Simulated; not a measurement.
The numbers below are computed, except where a source is named.
No I, configuration [Rn] 5f13 6d1 7s2 (not the ground configuration).

Level of theory: scalar-relativistic Kohn-Sham, r2SCAN, spin-unpolarised, spherical densities, finite nucleus; meta-GGA in the generalised Kohn-Sham scheme; Fermi nuclear charge, rms radius 5.9 fm (estimated from 0.836 A^(1/3) + 0.57 fm) (a radial shooting solver on a logarithmic mesh with Libxc functionals).

Energy parts (hartree):
| part | energy |
|---|---|
| total | -36545.7951 |
| kinetic | 45166.7053 |
| electron-nucleus | -94530.2226 |
| Hartree | 13388.9647 |
| exchange-correlation | -571.2425 |

Orbitals (lengths in bohr, moments of r in powers of bohr; <r^-3> diverges for s and p1/2; r(90%) holds 90 % of the orbital's charge):
orbital  occ.  eigenvalue (hartree)  <r^-3>   <1/r>  r(90%)      <r>
1s          2             -5516.130       -   149.8  0.0218  0.01161
2s          2             -1076.366       -   35.42  0.0765  0.04868
2p          6             -856.7473   74760   27.63  0.0770  0.04691
3s          2             -281.1088       -   12.90   0.186   0.1260
3p          6             -221.3762   18940   10.76   0.199   0.1328
3d         10             -177.5420    1884   9.830   0.188   0.1216
4s          2             -76.13270       -   5.650   0.386   0.2701
4p          6             -56.66318    5260   4.822   0.426   0.2955
4d         10             -39.87160   487.1   4.341   0.450   0.3054
4f         14             -23.13758   112.6   3.995   0.451   0.2946
5s          2             -17.79037       -   2.612   0.770   0.5474
5p          6             -11.54925    1362   2.211   0.882   0.6219
5d         10              -5.72865   107.3   1.865    1.04   0.7151
5f         13              -0.41815   13.83   1.314    1.62    1.016
6s          2              -2.56762       -   1.112    1.71    1.200
6p          6              -1.11138   205.5  0.8467    2.22    1.529
6d          1              -0.04665   4.300  0.4172    5.41    3.234
7s          2              -0.18997       -  0.3495    5.28    3.569

The highest occupied level is 6d at -1.270 eV. Summed over all electrons, <r^2> = 90.36 bohr^2, which gives a Langevin (diamagnetic) susceptibility term of -71.6 x 10^-6 cm^3/mol. The density falls to 0.001 e/bohr^3 at r = 5.08 bohr.

Timing: the run behind this took 0.13 s of wall time on one thread (processor not recorded).
